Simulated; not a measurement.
Cs II, 54 electrons, occupied as [Kr] 4d9 5s2 5p6 4f1 (not the ground configuration).

Calculated with a radial shooting solver on a logarithmic mesh with Libxc functionals: scalar-relativistic Kohn-Sham, OLYP, spin-unpolarised, spherical densities, finite nucleus; Fermi nuclear charge, rms radius 4.8041 fm.

Energy parts (Ry):
total: -15572.7394
kinetic: 16406.8155
electron-nucleus: -37626.9920
Hartree: 6036.1937
exchange-correlation: -388.7567

Orbitals (lengths in bohr, moments of r in powers of bohr):
1s: occ. 2; eigenvalue (Ry) -2632.090; <1/r> 59.38; <r^4> 2.247e-06
2s: occ. 2; eigenvalue (Ry) -414.3357; <1/r> 13.64; <r^4> 0.0003776
2p: occ. 6; eigenvalue (Ry) -371.8970; <1/r> 13.00; <r^4> 0.0002741
3s: occ. 2; eigenvalue (Ry) -87.14930; <1/r> 4.921; <r^4> 0.01579
3p: occ. 6; eigenvalue (Ry) -73.48926; <1/r> 4.673; <r^4> 0.01652
3d: occ. 10; eigenvalue (Ry) -53.47216; <1/r> 4.430; <r^4> 0.01406
4s: occ. 2; eigenvalue (Ry) -17.29808; <1/r> 2.028; <r^4> 0.4239
4p: occ. 6; eigenvalue (Ry) -12.90354; <1/r> 1.868; <r^4> 0.5641
4d: occ. 9; eigenvalue (Ry) -6.49292; <1/r> 1.608; <r^4> 1.024
4f: occ. 1; eigenvalue (Ry) -0.15440; <1/r> 0.6057; <r^4> 2531
5s: occ. 2; eigenvalue (Ry) -2.64551; <1/r> 0.7789; <r^4> 15.20
5p: occ. 6; eigenvalue (Ry) -1.61169; <1/r> 0.6570; <r^4> 30.70

The highest occupied level is 4f at -2.101 eV. Summed over all electrons, <r^2> = 70.96 bohr^2, which gives a Langevin (diamagnetic) susceptibility term of -56.2 x 10^-6 cm^3/mol. The density falls to 0.001 e/bohr^3 at r = 4.07 bohr.

Run time: the calculation behind this took 0.24 s (wall time) on one thread (processor not recorded).
